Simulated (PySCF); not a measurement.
PySCF input file for Se(OMe)(SeH) (CH₄OSe₂), SMILES CO[Se][SeH], PBE/def2-TZVP. The structure is a stationary point at PBE0-D3(BJ)/def2-SVP. This is a generated structure with no PubChem entry under its InChIKey; it may be hypothetical. One conformer was computed; it need not be the lowest.

```python
import numpy as np
from pyscf import gto, scf, dft, lo
from pyscf.data import radii
from pyscf.prop.polarizability import rks as pol

mol = gto.M(
    atom='''
    Se    0.49603221   -0.18739734    0.83725970
    O     1.67147347   -0.71985507   -0.42442937
    C     1.27483360   -1.81349794   -1.21241283
    H     0.40750468   -1.56286749   -1.85082908
    H     2.12681177   -2.05451687   -1.86621628
    H     1.02335658   -2.70182370   -0.60558520
    Se   -1.15889683    0.87144950   -0.37945351
    H    -2.04106558   -0.29873683   -0.57286764
    ''',
    basis='def2-TZVP',
    charge=0,
    spin=0,
    max_memory=1600,
    verbose=4,
)
mf = dft.RKS(mol, xc='pbe').density_fit(auxbasis='def2-universal-jkfit')
mf.grids.level = 3
mf.conv_tol = 1e-10
mf.max_cycle = 100
mf.kernel()
mf.analyze()

# [left out here: the lines that compute and print the populations, bond orders and multipoles]
```

It prints:

```
[...]
MO #86  energy= 0.95666857773146   occ= 0
MO #87  energy= 0.990560890124886  occ= 0
MO #88  energy= 1.01800494533354   occ= 0
MO #89  energy= 1.06967700638554   occ= 0
MO #90  energy= 1.08657043557901   occ= 0
MO #91  energy= 1.09000790733787   occ= 0
MO #92  energy= 1.10821265411119   occ= 0
MO #93  energy= 1.1151491483568    occ= 0
MO #94  energy= 1.13197157360999   occ= 0
MO #95  energy= 1.16384799888003   occ= 0
MO #96  energy= 1.17695700048232   occ= 0
MO #97  energy= 1.19480823878789   occ= 0
MO #98  energy= 1.20728651613063   occ= 0
MO #99  energy= 1.22911443104266   occ= 0
MO #100 energy= 1.24716309187849   occ= 0
MO #101 energy= 1.28352482566355   occ= 0
MO #102 energy= 1.29897752469768   occ= 0
MO #103 energy= 1.31883467477578   occ= 0
MO #104 energy= 1.33441206044023   occ= 0
MO #105 energy= 1.35655628934744   occ= 0
MO #106 energy= 1.35925019891271   occ= 0
MO #107 energy= 1.36101732143239   occ= 0
MO #108 energy= 1.36929476515721   occ= 0
MO #109 energy= 1.38426759707835   occ= 0
MO #110 energy= 1.42467872284936   occ= 0
MO #111 energy= 1.44245228167256   occ= 0
MO #112 energy= 1.47881413702768   occ= 0
MO #113 energy= 1.48955007458413   occ= 0
MO #114 energy= 1.51266415338196   occ= 0
MO #115 energy= 1.5527137703487    occ= 0
MO #116 energy= 1.5963213222787    occ= 0
MO #117 energy= 1.61227508541936   occ= 0
MO #118 energy= 1.70044702023964   occ= 0
MO #119 energy= 1.72434993911078   occ= 0
MO #120 energy= 1.73213253644545   occ= 0
MO #121 energy= 1.76695136600097   occ= 0
MO #122 energy= 1.81997632753816   occ= 0
MO #123 energy= 1.83937327317887   occ= 0
MO #124 energy= 1.87859987283348   occ= 0
MO #125 energy= 1.90564202129924   occ= 0
MO #126 energy= 1.93940322994119   occ= 0
MO #127 energy= 2.03816333714806   occ= 0
MO #128 energy= 2.05330298719497   occ= 0
MO #129 energy= 2.07532086952462   occ= 0
MO #130 energy= 2.18754773793476   occ= 0
MO #131 energy= 2.21318308183687   occ= 0
MO #132 energy= 2.25553845814554   occ= 0
MO #133 energy= 2.293572236111     occ= 0
MO #134 energy= 2.31954923780292   occ= 0
MO #135 energy= 2.33988948369261   occ= 0
MO #136 energy= 2.44787509132401   occ= 0
MO #137 energy= 2.45110382219039   occ= 0
MO #138 energy= 2.55437609213919   occ= 0
MO #139 energy= 2.66796480984367   occ= 0
MO #140 energy= 2.71384774960274   occ= 0
MO #141 energy= 2.73567231619101   occ= 0
MO #142 energy= 2.85217832508211   occ= 0
MO #143 energy= 2.9293109898903    occ= 0
MO #144 energy= 2.98652542747509   occ= 0
MO #145 energy= 3.10179730516882   occ= 0
MO #146 energy= 3.14889121061788   occ= 0
MO #147 energy= 3.21152888522675   occ= 0
MO #148 energy= 3.26914912996012   occ= 0
MO #149 energy= 3.29027873142455   occ= 0
MO #150 energy= 3.31397334467158   occ= 0
MO #151 energy= 3.33749088772477   occ= 0
MO #152 energy= 3.36433660468477   occ= 0
MO #153 energy= 3.39935527489315   occ= 0
MO #154 energy= 3.41850317693461   occ= 0
MO #155 energy= 3.44888995257037   occ= 0
MO #156 energy= 3.46851646383436   occ= 0
MO #157 energy= 3.49601130128755   occ= 0
MO #158 energy= 3.50414156961446   occ= 0
MO #159 energy= 3.53910355251224   occ= 0
MO #160 energy= 3.58140934042685   occ= 0
MO #161 energy= 3.72107192341492   occ= 0
MO #162 energy= 4.00774713488446   occ= 0
MO #163 energy= 4.04608173560715   occ= 0
MO #164 energy= 4.10221546239661   occ= 0
MO #165 energy= 4.24597477006355   occ= 0
MO #166 energy= 4.36062701599457   occ= 0
MO #167 energy= 5.0702000531429    occ= 0
MO #168 energy= 5.07887714221853   occ= 0
MO #169 energy= 5.25180785061586   occ= 0
MO #170 energy= 5.27823496258984   occ= 0
MO #171 energy= 5.60478348116577   occ= 0
MO #172 energy= 5.70383626049026   occ= 0
MO #173 energy= 5.77306951493648   occ= 0
MO #174 energy= 6.32478446854298   occ= 0
MO #175 energy= 6.33831850013527   occ= 0
MO #176 energy= 6.4318235949932    occ= 0
MO #177 energy= 6.56153374525513   occ= 0
MO #178 energy= 6.58151062574819   occ= 0
MO #179 energy= 6.83479272873952   occ= 0
MO #180 energy= 7.03454662947495   occ= 0
MO #181 energy= 22.0198354627112   occ= 0
MO #182 energy= 43.2654633464081   occ= 0
 ** Mulliken pop on meta-lowdin orthogonal AOs  **
 ** Mulliken pop  **
pop of  0 Se 1s           1.99997
pop of  0 Se 2s           1.99959
pop of  0 Se 3s           1.99862
pop of  0 Se 4s           1.84873
pop of  0 Se 5s           0.00483
pop of  0 Se 6s           0.00159
pop of  0 Se 2px          1.99998
pop of  0 Se 2py          1.99998
pop of  0 Se 2pz          1.99998
pop of  0 Se 3px          1.99973
pop of  0 Se 3py          1.99979
pop of  0 Se 3pz          1.99972
pop of  0 Se 4px          1.08674
pop of  0 Se 4py          1.67156
pop of  0 Se 4pz          1.03825
pop of  0 Se 5px          0.00995
pop of  0 Se 5py          0.00517
pop of  0 Se 5pz          0.00390
pop of  0 Se 6px          0.00109
pop of  0 Se 6py          0.00044
pop of  0 Se 6pz          0.00067
pop of  0 Se 3dxy         1.99980
pop of  0 Se 3dyz         1.99980
pop of  0 Se 3dz^2        1.99980
pop of  0 Se 3dxz         1.99977
pop of  0 Se 3dx2-y2      1.99980
pop of  0 Se 4dxy         0.00947
pop of  0 Se 4dyz         0.00519
pop of  0 Se 4dz^2        0.01000
pop of  0 Se 4dxz         0.00900
pop of  0 Se 4dx2-y2      0.00550
pop of  0 Se 5dxy         0.00023
pop of  0 Se 5dyz         0.00025
pop of  0 Se 5dz^2        0.00020
pop of  0 Se 5dxz         0.00049
pop of  0 Se 5dx2-y2      0.00061
pop of  0 Se 6dxy         0.00004
pop of  0 Se 6dyz         0.00004
pop of  0 Se 6dz^2        0.00003
pop of  0 Se 6dxz         0.00004
pop of  0 Se 6dx2-y2      0.00003
pop of  0 Se 4f-3         0.00072
pop of  0 Se 4f-2         0.00111
pop of  0 Se 4f-1         0.00026
pop of  0 Se 4f+0         0.00046
pop of  0 Se 4f+1         0.00066
pop of  0 Se 4f+2         0.00052
pop of  0 Se 4f+3         0.00058
pop of  1 O 1s            1.99993
pop of  1 O 2s            1.70911
pop of  1 O 3s            0.00498
pop of  1 O 4s            0.00083
pop of  1 O 5s            0.00008
pop of  1 O 2px           1.61906
pop of  1 O 2py           1.58173
pop of  1 O 2pz           1.53789
pop of  1 O 3px           0.00398
pop of  1 O 3py           0.00538
pop of  1 O 3pz           0.00454
pop of  1 O 4px           0.00047
pop of  1 O 4py           0.00012
pop of  1 O 4pz           0.00039
pop of  1 O 3dxy          0.00235
pop of  1 O 3dyz          0.00188
pop of  1 O 3dz^2         0.00088
pop of  1 O 3dxz          0.00287
pop of  1 O 3dx2-y2       0.00236
pop of  1 O 4dxy          0.00019
pop of  1 O 4dyz          0.00014
pop of  1 O 4dz^2         0.00013
pop of  1 O 4dxz          0.00031
pop of  1 O 4dx2-y2       0.00016
pop of  1 O 4f-3          0.00002
pop of  1 O 4f-2          0.00021
pop of  1 O 4f-1          0.00016
pop of  1 O 4f+0          0.00010
pop of  1 O 4f+1          0.00008
pop of  1 O 4f+2          0.00022
pop of  1 O 4f+3          0.00002
pop of  2 C 1s            1.99985
pop of  2 C 2s            1.02695
pop of  2 C 3s            0.00420
pop of  2 C 4s            0.00141
pop of  2 C 5s            0.00010
pop of  2 C 2px           1.12758
pop of  2 C 2py           0.92687
pop of  2 C 2pz           1.02923
pop of  2 C 3px           0.00383
pop of  2 C 3py           0.00668
pop of  2 C 3pz           0.00392
pop of  2 C 4px           0.00035
pop of  2 C 4py           0.00051
pop of  2 C 4pz           0.00054
pop of  2 C 3dxy          0.00151
pop of  2 C 3dyz          0.00210
pop of  2 C 3dz^2         0.00207
pop of  2 C 3dxz          0.00191
pop of  2 C 3dx2-y2       0.00189
pop of  2 C 4dxy          0.00018
pop of  2 C 4dyz          0.00007
pop of  2 C 4dz^2         0.00008
pop of  2 C 4dxz          0.00025
pop of  2 C 4dx2-y2       0.00011
pop of  2 C 4f-3          0.00004
pop of  2 C 4f-2          0.00060
pop of  2 C 4f-1          0.00005
pop of  2 C 4f+0          0.00003
pop of  2 C 4f+1          0.00006
pop of  2 C 4f+2          0.00147
pop of  2 C 4f+3          0.00004
pop of  3 H 1s            0.88598
pop of  3 H 2s            0.00447
pop of  3 H 3s            0.00271
pop of  3 H 2px           0.00049
pop of  3 H 2py           0.00024
pop of  3 H 2pz           0.00034
pop of  4 H 1s            0.85860
pop of  4 H 2s            0.00514
pop of  4 H 3s            0.00275
pop of  4 H 2px           0.00046
pop of  4 H 2py           0.00011
pop of  4 H 2pz           0.00029
pop of  5 H 1s            0.88714
pop of  5 H 2s            0.00469
pop of  5 H 3s            0.00274
pop of  5 H 2px           0.00012
pop of  5 H 2py           0.00051
pop of  5 H 2pz           0.00040
pop of  6 Se 1s           1.99997
pop of  6 Se 2s           1.99959
pop of  6 Se 3s           1.99862
pop of  6 Se 4s           1.81252
pop of  6 Se 5s           0.00324
pop of  6 Se 6s           0.00164
pop of  6 Se 2px          1.99998
pop of  6 Se 2py          1.99998
pop of  6 Se 2pz          1.99998
pop of  6 Se 3px          1.99974
pop of  6 Se 3py          1.99975
pop of  6 Se 3pz          1.99978
pop of  6 Se 4px          1.21394
pop of  6 Se 4py          1.32451
pop of  6 Se 4pz          1.66153
pop of  6 Se 5px          0.01038
pop of  6 Se 5py          0.00414
pop of  6 Se 5pz          0.00307
pop of  6 Se 6px          0.00054
pop of  6 Se 6py          0.00037
pop of  6 Se 6pz          0.00033
pop of  6 Se 3dxy         1.99972
pop of  6 Se 3dyz         1.99979
pop of  6 Se 3dz^2        1.99979
pop of  6 Se 3dxz         1.99978
pop of  6 Se 3dx2-y2      1.99977
pop of  6 Se 4dxy         0.00896
pop of  6 Se 4dyz         0.00568
pop of  6 Se 4dz^2        0.00430
pop of  6 Se 4dxz         0.00447
pop of  6 Se 4dx2-y2      0.00610
pop of  6 Se 5dxy         0.00048
pop of  6 Se 5dyz         0.00032
pop of  6 Se 5dz^2        0.00039
pop of  6 Se 5dxz         0.00021
pop of  6 Se 5dx2-y2      0.00027
pop of  6 Se 6dxy         0.00004
pop of  6 Se 6dyz         0.00002
pop of  6 Se 6dz^2        0.00003
pop of  6 Se 6dxz         0.00004
pop of  6 Se 6dx2-y2      0.00002
pop of  6 Se 4f-3         0.00025
pop of  6 Se 4f-2         0.00074
pop of  6 Se 4f-1         0.00028
pop of  6 Se 4f+0         0.00033
pop of  6 Se 4f+1         0.00071
pop of  6 Se 4f+2         0.00045
pop of  6 Se 4f+3         0.00027
pop of  7 H 1s            0.92329
pop of  7 H 2s            0.00712
pop of  7 H 3s            0.00110
pop of  7 H 2px           0.00143
pop of  7 H 2py           0.00261
pop of  7 H 2pz           0.00074
 [note: PySCF takes these on meta-Lowdin orbitals]
 ** Mulliken atomic charges  **
charge of    0Se =      0.28532
charge of    1O =     -0.48057
charge of    2C =     -0.14452
charge of    3H =      0.10577
charge of    4H =      0.13264
charge of    5H =      0.10440
charge of    6Se =     -0.06677
charge of    7H =      0.06372
Dipole moment(X, Y, Z, Debye): -0.98097, -1.32441, -0.61613
Mulliken charges [ 0.126  -0.2765 -0.2026  0.1145  0.1318  0.1162 -0.1358  0.1264] spin [0. 0. 0. 0. 0. 0. 0. 0.]
lowdin charges [ 0.1686 -0.0727 -0.437   0.0984  0.1162  0.0988  0.002   0.0258] spin [0. 0. 0. 0. 0. 0. 0. 0.]
meta_lowdin charges [ 0.2853 -0.4806 -0.1445  0.1058  0.1326  0.1044 -0.0668  0.0637] spin [0. 0. 0. 0. 0. 0. 0. 0.]
IAO charges [ 0.2998 -0.5002 -0.2227  0.132   0.1627  0.1315 -0.0578  0.0547] spin [0. 0. 0. 0. 0. 0. 0. 0.]
bond order Se1-O2: Mayer 0.985, Wiberg (Lowdin) 1.479
bond order Se1-C3: Mayer 0.035, Wiberg (Lowdin) 0.233
bond order O2-C3: Mayer 0.992, Wiberg (Lowdin) 1.604
bond order C3-H4: Mayer 0.956, Wiberg (Lowdin) 0.937
bond order C3-H5: Mayer 0.954, Wiberg (Lowdin) 0.926
bond order C3-H6: Mayer 0.964, Wiberg (Lowdin) 0.939
bond order Se1-Se7: Mayer 1.259, Wiberg (Lowdin) 1.815
bond order O2-Se7: Mayer 0.083, Wiberg (Lowdin) 0.144
bond order Se7-H8: Mayer 0.938, Wiberg (Lowdin) 1.044
dipole / D [-0.981  -1.3244 -0.6161] traceless quadrupole (Buckingham) / D A [[-1.6888 -1.6999  0.99  ]
 [-1.6999  1.3411  2.3669]
 [ 0.99    2.3669  0.3477]]
ESP charges [ 0.0372 -0.1619 -0.2247  0.076   0.1403  0.1092 -0.0826  0.1064]
Isotropic polarizability 72.4631172218
Polarizability anisotropy 12.0909695365
 [note: PySCF takes this from the diagonal elements alone (xx 80.02, yy 71.11, zz 66.26 bohr^3), so it depends on the axes; with the off-diagonal ones (xy -19.21, xz 4.69, yz 2.30 bohr^3) the molecule's true anisotropy is much larger]
```

The run converged.

Cost: roughly 70 core-seconds.
